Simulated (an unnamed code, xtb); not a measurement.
# Two isomers of C5H5BF2

Structure a is `FB(F)C1C=CC=C1`, a singlet and structure b is `C=C(C)C#CB(F)F`, a singlet. Both are isolated molecules in the gas phase, relaxed with B3LYP-D3(BJ)/def2-SVP, each in the lowest conformer that the search found.

Quicker runs give these differences E(b) − E(a): GFN2-xTB +25.0 kcal/mol; HF/STO-3G +29.8 kcal/mol (at GFN2-xTB geometries); r2SCAN-D4/def2-SVP +25.6 kcal/mol (at GFN2-xTB geometries).

Question: Estimate E(b) − E(a) at the level CCSD(T)/def2-SVP + ΔMP2/def2-TZVPP.

Answer: Calculated at CCSD(T)/def2-SVP + ΔMP2/def2-TZVPP: E(b) − E(a) = +22.0 kcal/mol, so structure a lies lower.

The same difference at several levels:

| level | geometry | E(b) − E(a) (kcal/mol) | departure from the last row (kcal/mol) | job, with rough time for the two |
| --- | --- | --- | --- | --- |
| GFN2-xTB | GFN2-xTB | +25.0 | +3.1 | optimisation |
| HF/STO-3G | GFN2-xTB | +29.8 | +7.9 | single point, 0.34 s |
| r2SCAN-D4/def2-SVP | GFN2-xTB | +25.6 | +3.6 | single point, 3.5 s |
| B3LYP-D3(BJ)/def2-SVP | B3LYP-D3(BJ)/def2-SVP | +22.6 | +0.6 | optimisation, 74 s |
| HF/def2-SVP | B3LYP-D3(BJ)/def2-SVP | +17.8 | −4.2 | part of the CCSD(T) run |
| MP2/def2-SVP | B3LYP-D3(BJ)/def2-SVP | +22.6 | +0.7 | part of the CCSD(T) run |
| CCSD(T)/def2-SVP | B3LYP-D3(BJ)/def2-SVP | +21.8 | −0.2 | single point |
| CCSD(T)/def2-SVP + ΔMP2/def2-TZVPP | B3LYP-D3(BJ)/def2-SVP | +22.0 |  | single point, 72 s |

As drawn, b has 1 C≡C in place of 1 C–C, 1 C=C. Structure a has a 5-membered ring, b no ring.

None of the levels shown reverses the order. The largest departure from CCSD(T)/def2-SVP + ΔMP2/def2-TZVPP is that of HF/STO-3G, 7.9 kcal/mol. The last row adds to CCSD(T) the change of the MP2 difference between the two basis sets, here +0.2 kcal/mol.

With thermal terms from frequencies at re-optimised GFN2-xTB minima (ideal gas, soft modes damped towards free rotors, one conformer each, 298.15 K, 1 atm): on the last row, ΔE + ΔZPE = +20.5, ΔH = +21.7, ΔG = +18.8 kcal/mol.

The correlated steps freeze 8 core orbitals. Programs: unnamed code, xtb 6.7.1; the last row on 4 threads of Arm Neoverse V1 on a shared host.
